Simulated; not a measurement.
Problem. All-electron atom: the americium ion Am23+ in [Xe] 4f14 5d4 (the NIST ground configuration). Method: scalar-relativistic Kohn-Sham, PBE, spin-polarised, spherical densities, finite nucleus; open shells are filled with parallel spins first (spin-orbit coupling, left out, can overturn this in heavy ions); Fermi nuclear charge, rms radius 5.9048 fm; computed with a radial shooting solver on a logarithmic mesh with Libxc functionals. Some entries of the table are withheld. Estimate them.

orbital  occ.  eigenvalue (hartree)  <r^2> (bohr^2)  <1/r> (bohr^-1)
1s up       1             -4628.880       0.0002390            130.0
1s down     1             -4628.879       0.0002390            130.0
2s up       1             -892.9489        0.003553            30.67
2s down     1             -892.9050        0.003553            30.67
2p up       3             -737.4756        0.003230            25.17
2p down     3             -737.4375        0.003230            25.17
3s up       1             -242.7893         0.02274            11.28
3s down     1             -242.7703         0.02274            11.28
3p up       3             -199.9255         0.02467            9.745
3p down     3             -199.9048         0.02467            9.745
3d up       5             -164.4899         0.02059            9.007
3d down     5             -164.4564         0.02059            9.007
4s up       1             -77.53243          0.1036            4.951
4s down     1             -77.49272          0.1036            4.950
4p up       3             -63.47541          0.1215            4.327
4p down     3             -63.43828          0.1215            4.327
4d up       5             -49.95974          0.1312            3.917
4d down     5             -49.91502          0.1310            3.918
4f up       7             -35.91443             (1)              (2)
4f down     7             -35.86647             (3)              (4)
5s up       1             -31.69859          0.4063            2.345
5s down     1             -31.49005          0.4043            2.356
5p up       3             -26.94058          0.4924            2.069
5p down     3             -26.70218          0.4912            2.076
5d up       4                   (5)          0.5957            1.835
5d down     0                   (6)          0.5966            1.836

Solution. 
(1) 4f up <r^2> (bohr^2): 0.1257
(2) 4f up <1/r> (bohr^-1): 3.589
(3) 4f down <r^2> (bohr^2): 0.1252
(4) 4f down <1/r> (bohr^-1): 3.592
(5) 5d up eigenvalue (hartree): -21.95975
(6) 5d down eigenvalue (hartree): -21.71284

Cost: the run behind this took 0.28 s (wall time) on one thread (processor not recorded).
